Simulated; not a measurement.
Reactions of CH₃FMg (`[CH3][Mg][F]`).

Isolated molecules relaxed with PBE0-D4/def2-TZVP; ΔE leaves out vibrations. CCSD(T)/CBS adds triple-zeta CCSD(T) − MP2 to the extrapolated MP2 energy (def2 sets, frozen cores). This one scheme is used for every species. DFT in def2-TZVPP. B3LYP here is the variant with VWN-RPA as its local correlation; programs differ in this. Elements past krypton have def2 core potentials. For Br, Mg, W outer-core shells are correlated without core-valence functions, which leaves a few kJ/mol of doubt a bond. Scalar relativity is left out up to krypton. One conformer a species, not always the lowest.

```json
{"reaction": "`[CH3][Mg][F]` + HCl → `[CH3][Mg][Cl]` + H–F", "revPBE-D4 (eV)": "-0.19", "B2PLYP (eV)": "-0.19", "B3LYP-D4 (eV)": "-0.18", "PBE-D4 (eV)": "-0.19", "CCSD(T)/CBS(def2) (eV)": "-0.25"}
{"reaction": "`[CH3][Mg][F]` + HBr → `[CH3][Mg][Br]` + H–F", "revPBE-D4 (eV)": "-0.25", "B2PLYP (eV)": "-0.28", "B3LYP-D4 (eV)": "-0.26", "PBE-D4 (eV)": "-0.27", "CCSD(T)/CBS(def2) (eV)": "-0.35"}
{"reaction": "`[CH3][Mg][F]` + `[OH][W]([OH])([OH])([OH])=[S]` → `C[O][W]([OH])([OH])([OH])=[S]` + `[F][MgH]`", "revPBE-D4 (eV)": "0.61", "B2PLYP (eV)": "0.66", "B3LYP-D4 (eV)": "0.60", "PBE-D4 (eV)": "0.65", "CCSD(T)/CBS(def2) (eV)": "0.71"}
{"reaction": "`[CH3][Mg][F]` + silanol → `[F][Mg][O][SiH3]` + CH₄", "revPBE-D4 (eV)": "-1.60", "B2PLYP (eV)": "-1.75", "B3LYP-D4 (eV)": "-1.72", "PBE-D4 (eV)": "-1.57", "CCSD(T)/CBS(def2) (eV)": "-1.75"}
{"reaction": "`[CH3][Mg][F]` + CH₃OH → `C[O][Mg][CH3]` + H–F", "revPBE-D4 (eV)": "0.69", "B2PLYP (eV)": "0.68", "B3LYP-D4 (eV)": "0.68", "PBE-D4 (eV)": "0.69", "CCSD(T)/CBS(def2) (eV)": "0.60"}
{"reaction": "`[CH3][Mg][F]` + H–F → `[F][Mg][F]` + CH₄", "revPBE-D4 (eV)": "-1.90", "B2PLYP (eV)": "-2.01", "B3LYP-D4 (eV)": "-2.00", "PBE-D4 (eV)": "-1.88", "CCSD(T)/CBS(def2) (eV)": "-1.93"}
{"reaction": "`[CH3][Mg][F]` + H₂ → `[CH3][MgH]` + H–F", "revPBE-D4 (eV)": "1.70", "B2PLYP (eV)": "1.78", "B3LYP-D4 (eV)": "1.76", "PBE-D4 (eV)": "1.70", "CCSD(T)/CBS(def2) (eV)": "1.76"}
{"reaction": "`[CH3][Mg][F]` + dimethylamine → `[CH3][Mg][N](C)C` + H–F", "revPBE-D4 (eV)": "1.42", "B2PLYP (eV)": "1.52", "B3LYP-D4 (eV)": "1.51", "PBE-D4 (eV)": "1.44", "CCSD(T)/CBS(def2) (eV)": "1.40"}
{"reaction": "`[CH3][Mg][F]` + CH₃SH → `C[S][Mg][F]` + CH₄", "revPBE-D4 (eV)": "-1.29", "B2PLYP (eV)": "-1.31", "B3LYP-D4 (eV)": "-1.31", "PBE-D4 (eV)": "-1.27", "CCSD(T)/CBS(def2) (eV)": "-1.30"}
{"reaction": "`[CH3][Mg][F]` + NH₃ → `[CH3][Mg][NH2]` + H–F", "revPBE-D4 (eV)": "1.35", "B2PLYP (eV)": "1.38", "B3LYP-D4 (eV)": "1.39", "PBE-D4 (eV)": "1.35", "CCSD(T)/CBS(def2) (eV)": "1.30"}
```

Largest T1 diagnostic: 0.022, for `[OH][W]([OH])([OH])([OH])=[S]`.

Wall-clock times of runs on species here (2 to 14 atoms): revPBE-D4/def2-TZVPP single point (23 runs), 0.1 to 7.5 s each on 2 to 4 threads, plus one NVIDIA H100 GPU for 2 of the runs; PBE-D4/def2-TZVPP single point (23 runs), 0.1 to 8 s each on 2 to 4 threads, plus one NVIDIA H100 GPU for 2 of the runs; CCSD(T)/def2-TZVPP single point (23 runs), 0.1 s to 7.4 min each on 2 to 4 threads, plus one NVIDIA H100 GPU for 2 of the runs; PBE0-D4/def2-TZVP vibrational analysis (23 runs), 0.15 s to 3.7 min each on 2 to 4 threads, plus one NVIDIA H100 GPU for 2 of the runs. They ran on various AMD EPYC, Arm Neoverse and Intel Xeon processors (where recorded). Some hosts and some GPUs were shared with other jobs. The program was a development build.
